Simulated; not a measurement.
Mc, 115 electrons, occupied as [Rn] 5f14 6d10 7s2 7p3 (a chosen configuration; the ground configuration is not known).

All-electron calculation, non-relativistic Kohn-Sham, LDA (Slater exchange, Perdew-Wang correlation), spin-polarised, spherical densities, point nucleus; open shells are filled with parallel spins first (spin-orbit coupling, left out, can overturn this in heavy ions); relativity is left out, which matters for an element this heavy. Program: a radial shooting solver on a logarithmic mesh with Libxc functionals.

Energy parts (Ry):
part                        energy
total                  -87152.9167
kinetic                 87134.2211
electron-nucleus      -206415.7351
Hartree                 33353.9841
exchange-correlation    -1225.3868

Orbitals (lengths in bohr, moments of r in powers of bohr; <r^-3> diverges for s and p1/2; r(max) is where P^2 peaks):
orbital	occ.	eigenvalue (Ry)	r(max)	<r^-3>
1s up	1	-11729.88	0.008728	-
1s down	1	-11729.88	0.008728	-
2s up	1	-2130.158	0.04695	-
2s down	1	-2130.157	0.04695	-
2p up	3	-2076.215	0.03622	56400
2p down	3	-2076.213	0.03622	56400
3s up	1	-579.9245	0.1252	-
3s down	1	-579.9236	0.1252	-
3p up	3	-552.1246	0.1168	13370
3p down	3	-552.1235	0.1168	13370
3d up	5	-499.9674	0.09014	2491
3d down	5	-499.9665	0.09014	2491
4s up	1	-166.7876	0.2656	-
4s down	1	-166.7862	0.2656	-
4p up	3	-152.9563	0.2608	3834
4p down	3	-152.9549	0.2608	3834
4d up	5	-126.8698	0.2466	675.0
4d down	5	-126.8685	0.2466	675.0
4f up	7	-90.02339	0.2010	193.7
4f down	7	-90.02213	0.2010	193.7
5s up	1	-42.45725	0.5158	-
5s down	1	-42.45475	0.5158	-
5p up	3	-36.30186	0.5225	1110
5p down	3	-36.29923	0.5225	1111
5d up	5	-25.04140	0.5360	176.9
5d down	5	-25.03848	0.5360	176.9
5f up	7	-10.42647	0.5615	39.99
5f down	7	-10.42285	0.5615	40.00
6s up	1	-7.72056	1.019	-
6s down	1	-7.71332	1.020	-
6p up	3	-5.56527	1.074	237.6
6p down	3	-5.55670	1.074	237.9
6d up	5	-2.08216	1.237	27.00
6d down	5	-2.06294	1.236	27.30
7s up	1	-0.79624	2.371	-
7s down	1	-0.70362	2.343	-
7p up	3	-0.37809	2.798	21.51
7p down	0	-0.28411	2.786	20.98

The highest occupied level is 7p up at -5.144 eV. Summed over all electrons, <r^2> = 104.4 bohr^2, which gives a Langevin (diamagnetic) susceptibility term of -82.7 x 10^-6 cm^3/mol. The spin density at the nucleus is -1.443 e/bohr^3 (1s -0.063, 2s 0.009, 3s 0.012, 4s -0.004, 5s -0.020, 6s -0.109, 7s -1.267). Virial ratio -V/T = 2.00021. Spin moment in Bohr magnetons: 3.

Run time: the calculation behind this took 0.52 s of wall time on one thread (processor not recorded).
